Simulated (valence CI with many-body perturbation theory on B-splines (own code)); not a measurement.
**Forbidden lines of Cm⁴⁵⁺**

Level of theory: configuration interaction combined with many-body perturbation theory (CI+MBPT): five valence electrons over a frozen Dirac-Fock core [Kr] 4d10, a basis of 7 s, 7 p, 7 d, 7 f, 4 g, 2 h functions for each j, with the one-electron correlation potential Σ1, the two-electron term Σ2, the three-electron term Σ3, Breit, model QED; selected CI, second order for the rest (own B-spline code, finite nucleus).

No measured spectrum was set against this ion. As an estimate, large intervals hold to a few tenths of a per cent, small ones and those within an open d or f shell to about a per cent. Among the levels kept, up to 530 cm⁻¹ of a level comes from second order outside the variational space, and about a tenth of that is noise between levels of different J, which matters for small intervals. Only levels of the ground parity were solved; by the run's estimate the other parity begins above the list, which can be wrong where configurations are misplaced.

Lines 1 to 50 of 120 in falling wavelength, among levels below 379490 cm⁻¹, chosen from the decays that carry over 1 % of a level's rate. Wavelengths and rates use the calculated energies. S is in atomic units (e²a₀⁴ for E2 and M2, e²a₀⁶ for E3), for M1 in squared Bohr magnetons. Weak lines are less certain than strong ones. Lines between different terms over intervals too small for the method are left out, as are lines whose strength nearly cancels.

Levels are named by their leading jj configuration (3d3/2^4 stands for four electrons in 3d with j = 3/2), which in mixed levels can hold well under half, so a name can repeat and another be missing. Letters in brackets count levels of one name in rising energy.

| λ vac (nm) | Upper | Lower | Type | A (s⁻¹) | S (a.u.) |
| --- | --- | --- | --- | --- | --- |
| 3530 | (4f5/2^3 4f7/2^2) J=21/2 | (4f5/2^3 4f7/2^2) J=19/2 | M1 | 2.12e-01 | 7.59e+00 |
| 1827 | (4f5/2^4 4f7/2) J=13/2 | (4f5/2^4 4f7/2) J=11/2 [a] | M1 | 2.82e+00 | 8.91e+00 |
| 1371 | (4f5/2^3 4f7/2^2) J=17/2 [b] | (4f5/2^3 4f7/2^2) J=19/2 | M1 | 9.92e-01 | 1.71e+00 |
| 984.0 | (4f5/2^3 4f7/2^2) J=17/2 [b] | (4f5/2^3 4f7/2^2) J=15/2 [b] | M1 | 1.01e+01 | 6.39e+00 |
| 745.6 | (4f5/2^4 4f7/2) J=11/2 [a] | (4f5/2^4 4f7/2) J=9/2 [a] | M1 | 5.67e+01 | 1.04e+01 |
| 733.0 | (4f5/2^4 4f7/2) J=1/2 | (4f5/2^4 4f7/2) J=3/2 [a] | M1 | 1.41e+02 | 4.12e+00 |
| 507.1 | (4f5/2^4 4f7/2) J=13/2 | (4f5/2^4 4f7/2) J=15/2 | M1 | 8.03e+01 | 5.43e+00 |
| 461.0 | (4f5/2^4 4f7/2) J=3/2 [b] | (4f5/2^4 4f7/2) J=5/2 [b] | M1 | 1.23e+02 | 1.79e+00 |
| 458.5 | (4f5/2^4 4f7/2) J=9/2 [b] | (4f5/2^4 4f7/2) J=7/2 [b] | M1 | 2.30e+02 | 8.22e+00 |
| 395.0 | (4f5/2^4 4f7/2) J=11/2 [b] | (4f5/2^4 4f7/2) J=9/2 [b] | M1 | 2.24e+02 | 6.15e+00 |
| 380.5 | (4f5/2^3 4f7/2^2) J=19/2 | (4f5/2^3 4f7/2^2) J=17/2 [a] | M1 | 2.84e+02 | 1.16e+01 |
| 314.4 | (4f5/2^3 4f7/2^2) J=15/2 [b] | (4f5/2^3 4f7/2^2) J=13/2 [a] | M1 | 3.82e+02 | 7.03e+00 |
| 297.8 | (4f5/2^3 4f7/2^2) J=17/2 [b] | (4f5/2^3 4f7/2^2) J=17/2 [a] | M1 | 1.12e+01 | 1.97e-01 |
| 295.6 | (4f5/2^4 4f7/2) J=9/2 [b] | (4f5/2^4 4f7/2) J=11/2 [a] | M1 | 1.53e+02 | 1.46e+00 |
| 283.5 | (4f5/2^3 4f7/2^2) J=5/2 [c] | (4f5/2^3 4f7/2^2) J=7/2 [b] | M1 | 3.88e+02 | 1.97e+00 |
| 280.7 | (4f5/2^3 4f7/2^2) J=7/2 [b] | (4f5/2^3 4f7/2^2) J=5/2 [a] | M1 | 8.98e+02 | 5.89e+00 |
| 253.7 | (4f5/2^4 4f7/2) J=5/2 [b] | (4f5/2^4 4f7/2) J=7/2 [b] | M1 | 7.69e+02 | 2.79e+00 |
| 227.8 | (4f5/2^4 4f7/2) J=9/2 [a] | (4f5/2^4 4f7/2) J=7/2 [a] | M1 | 2.80e+03 | 1.23e+01 |
| 216.2 | (4f5/2^3 4f7/2^2) J=11/2 [b] | (4f5/2^3 4f7/2^2) J=11/2 [a] | M1 | 4.43e+02 | 1.99e+00 |
| 211.7 | (4f5/2^4 4f7/2) J=9/2 [b] | (4f5/2^4 4f7/2) J=9/2 [a] | M1 | 1.83e+02 | 6.43e-01 |
| 204.9 | (4f5/2^3 4f7/2^2) J=13/2 [b] | (4f5/2^3 4f7/2^2) J=11/2 [a] | M1 | 6.45e+02 | 2.88e+00 |
| 199.0 | (4f5/2^3 4f7/2^2) J=17/2 [b] | (4f5/2^3 4f7/2^2) J=15/2 [a] | M1 | 1.15e+01 | 6.03e-02 |
| 191.3 | (4f5/2^3 4f7/2^2) J=13/2 [c] | (4f5/2^3 4f7/2^2) J=11/2 [a] | M1 | 8.77e+02 | 3.18e+00 |
| 186.4 | (4f5/2^4 4f7/2) J=7/2 [c] | (4f5/2^3 4f7/2^2) J=5/2 [a] | M1 | 3.48e+02 | 6.68e-01 |
| 186.3 | (4f5/2^4 4f7/2) J=11/2 [b] | (4f5/2^4 4f7/2) J=13/2 | M1 | 6.08e+02 | 1.75e+00 |
| 184.8 | (4f5/2^3 4f7/2^2) J=9/2 [c] | (4f5/2^3 4f7/2^2) J=9/2 [a] | M1 | 1.15e+03 | 2.70e+00 |
| 181.9 | (4f5/2^3 4f7/2^2) J=13/2 [c] | (4f5/2^3 4f7/2^2) J=15/2 [a] | M1 | 2.58e+02 | 8.05e-01 |
| 174.3 | (4f5/2^4 4f7/2) J=7/2 [b] | (4f5/2^4 4f7/2) J=5/2 [a] | M1 | 4.66e+03 | 7.32e+00 |
| 169.1 | (4f5/2^4 4f7/2) J=11/2 [b] | (4f5/2^4 4f7/2) J=11/2 [a] | M1 | 1.33e+02 | 2.87e-01 |
| 164.6 | (4f5/2^3 4f7/2^2) J=5/2 [c] | (4f5/2^3 4f7/2^2) J=3/2 [a] | M1 | 2.97e+03 | 2.95e+00 |
| 146.9 | (4f5/2^3 4f7/2^2) J=11/2 [a] | (4f5/2^4 4f7/2) J=9/2 [b] | M1 | 7.15e+02 | 1.01e+00 |
| 144.2 | (4f5/2^4 4f7/2) J=7/2 [b] | (4f5/2^4 4f7/2) J=7/2 [a] | M1 | 2.53e+03 | 2.25e+00 |
| 141.1 | (4f5/2^3 4f7/2^2) J=5/2 [c] | (4f5/2^3 4f7/2^2) J=5/2 [a] | M1 | 3.22e+02 | 2.01e-01 |
| 137.9 | (4f5/2^3 4f7/2^2) J=3/2 [b] | (4f5/2^4 4f7/2) J=3/2 [b] | M1 | 3.00e+03 | 1.17e+00 |
| 137.8 | (4f5/2^4 4f7/2) J=11/2 [b] | (4f5/2^4 4f7/2) J=9/2 [a] | M1 | 7.30e+02 | 8.50e-01 |
| 133.0 | (4f5/2^3 4f7/2^2) J=9/2 [b] | (4f5/2^4 4f7/2) J=11/2 [b] | M1 | 1.96e+03 | 1.71e+00 |
| 123.2 | (4f5/2^3 4f7/2^2) J=5/2 [b] | (4f5/2^4 4f7/2) J=5/2 [b] | M1 | 2.25e+03 | 9.34e-01 |
| 122.1 | (4f5/2^3 4f7/2^2) J=9/2 [c] | (4f5/2^4 4f7/2) J=11/2 [b] | M1 | 3.07e+02 | 2.07e-01 |
| 112.4 | (4f5/2^3 4f7/2^2) J=11/2 [b] | (4f5/2^4 4f7/2) J=11/2 [b] | M1 | 1.70e+03 | 1.07e+00 |
| 111.2 | (4f5/2^4 4f7/2) J=5/2 [b] | (4f5/2^4 4f7/2) J=3/2 [a] | M1 | 5.09e+03 | 1.56e+00 |
| 109.7 | (4f5/2^4 4f7/2) J=9/2 [b] | (4f5/2^4 4f7/2) J=7/2 [a] | M1 | 2.74e+03 | 1.34e+00 |
| 107.5 | (4f5/2^3 4f7/2^2) J=7/2 [b] | (4f5/2^4 4f7/2) J=9/2 [b] | M1 | 1.51e+03 | 5.56e-01 |
| 107.0 | (4f5/2^4 4f7/2) J=7/2 [c] | (4f5/2^4 4f7/2) J=5/2 [b] | M1 | 2.97e+03 | 1.08e+00 |
| 106.7 | (4f5/2^3 4f7/2^2) J=15/2 [a] | (4f5/2^4 4f7/2) J=13/2 | M1 | 5.55e+03 | 4.00e+00 |
| 106.2 | (4f5/2^3 4f7/2^2) J=3/2 [b] | (4f5/2^4 4f7/2) J=5/2 [b] | M1 | 7.88e+03 | 1.40e+00 |
| 103.3 | (4f5/2^4 4f7/2) J=5/2 [b] | (4f5/2^4 4f7/2) J=5/2 [a] | M1 | 1.80e+03 | 4.41e-01 |
| 102.3 | (4f5/2^3 4f7/2^2) J=7/2 [a] | (4f5/2^4 4f7/2) J=7/2 [b] | M1 | 1.06e+04 | 3.36e+00 |
| 102.1 | (4f5/2^4 4f7/2) J=3/2 [b] | (4f5/2^4 4f7/2) J=1/2 | M1 | 8.33e+02 | 1.31e-01 |
| 99.66 | (4f5/2^3 4f7/2^2) J=9/2 [a] | (4f5/2^4 4f7/2) J=9/2 [a] | M1 | 1.11e+04 | 4.08e+00 |
| 99.51 | (4f5/2^3 4f7/2^2) J=9/2 [b] | (4f5/2^4 4f7/2) J=9/2 [b] | M1 | 1.81e+04 | 6.60e+00 |

The calculation behind this took 9.4 min of wall time on one thread of Arm Neoverse V1. The host was shared with other jobs, which can slow a run.
